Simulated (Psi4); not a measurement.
H2CdS (SMILES [SH][CdH]), singlet, at a GFN2-xTB geometry (such geometries of metal compounds can be far from the true shape) (core potentials on Cd).

Input for Psi4:
```
memory 2 GB

molecule mol {
0 1
Cd   -0.325476   -0.314099   -0.391831
H    -1.235796   -0.096428   -1.753212
S     0.965597    0.945676    1.159105
H     1.409082    0.042342    2.015425
}

set {
  basis def2-sv(p)
  reference rhf
}

energy('scf')
print_variables()
```

What does this run give for the number of basis functions, nuclear repulsion energy, total energy?


```
Property                          Value
-------------------------  ------------
number of basis functions            46
nuclear repulsion energy     89.8823 Eh
total energy               -565.3866 Eh
```
